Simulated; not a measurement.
Species: AlH₄SCl, charge 0, singlet. AlH4SCl (SMILES S.[AlH2][Cl]).
B3LYP-D3(BJ)/def2-TZVP minimum from the program:
```
Al
H 1 1.5766
H 1 1.5766 2 123.28
Cl 1 2.1454 2 115.85 3 153.87
S 1 2.5627 2 97.20 3 -103.48
H 5 1.3451 1 95.44 2 -164.53
H 5 1.3451 6 92.85 1 -95.75
```

Atomisation energy term by term, kcal/mol (programs: the program). UHF or UKS for unpaired electrons; spin-orbit terms are left out. Correlated methods leave the cores frozen. Rows without X2C or -DK are non-relativistic. CBS(X,Y): correlation extrapolated as X^-3, Hartree-Fock from the larger set. A bracket is a step between two methods taken in the basis named. 'core' is core correlation in cc-pwCVTZ (1s frozen past Ne), 'X2C' scalar relativity in cc-pVTZ-DK, both at CCSD(T). For partners of very few electrons the exact lower level stands in for a higher one.

```json
[
 {"term": "Hartree-Fock", "basis": "cc-pV(Q+d)Z", "kcal/mol": "334.78"},
 {"term": "CCSD correlation", "basis": "CBS(cc-pV(T+d)Z,cc-pV(Q+d)Z)", "kcal/mol": "107.32"},
 {"term": "(T)", "basis": "CBS(cc-pV(T+d)Z,cc-pV(Q+d)Z)", "kcal/mol": "6.00"},
 {"term": "CCSDT(Q) - CCSD(T)", "basis": "cc-pV(D+d)Z", "kcal/mol": "0.33"},
 {"term": "core correlation", "basis": "cc-pwCVTZ", "kcal/mol": "-0.24"},
 {"term": "scalar relativity", "basis": "X2C, cc-pVTZ-DK", "kcal/mol": "-1.13"},
 {"term": "sum: De", "basis": "", "kcal/mol": "447.1"}
]
```
